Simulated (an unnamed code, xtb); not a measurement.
One start relaxed at several levels (xtb for GFN2-xTB, else the unnamed code in def2-TZVP; the unnamed code runs restricted): Ti(OH)4 (intended: SMILES [OH][Ti]([OH])([OH])[OH]), every atom displaced at random, sigma 0.10 A.

```xyz
9

Ti    -0.0695    -0.0937    -0.1904
O      0.1169     0.2788    -1.9140
H     -0.1591     0.9146    -2.2353
O      0.6784     1.4521     0.7508
H     -0.0688     1.7842     1.4269
O     -1.6295    -0.4054     0.4740
H     -1.8572    -1.3688     0.4786
O      1.0865    -1.2343     0.3491
H      1.9020    -1.3274     0.8604
```
Charge 0, spin multiplicity 1.

Bonds are judged by distance (1.2 times the sum of covalent radii, 1.32 for bridging hydrogen, 1.5 where pieces are held stiffly; atoms across a flat four-ring of two O, N, S or halogen bridges, and doubly bridged s-block atoms, are not joined).

```json
[
 {"level": "GFN2-xTB", "first stationary point": "minimum", "lowering from it (kcal/mol)": "0.0", "final structure": "same bonds", "point group": "S4", "O–Ti bonds (Å)": "1.733 to 1.734", "O–H bonds (Å)": "0.961", "lowest mode (cm⁻¹)": "115", "rough cost (core-s, shared machine)": "-"},
 {"level": "PBE-D3(BJ)", "first stationary point": "minimum", "lowering from it (kcal/mol)": "0.0", "final structure": "same bonds", "point group": "C1", "O–Ti bonds (Å)": "1.819 to 1.827", "O–H bonds (Å)": "0.969 to 0.970", "lowest mode (cm⁻¹)": "77", "rough cost (core-s, shared machine)": "300"},
 {"level": "PBE0-D3(BJ)", "first stationary point": "minimum", "lowering from it (kcal/mol)": "0.0", "final structure": "same bonds", "point group": "C1", "O–Ti bonds (Å)": "1.798 to 1.805", "O–H bonds (Å)": "0.958", "lowest mode (cm⁻¹)": "72", "rough cost (core-s, shared machine)": "400"}
]
```
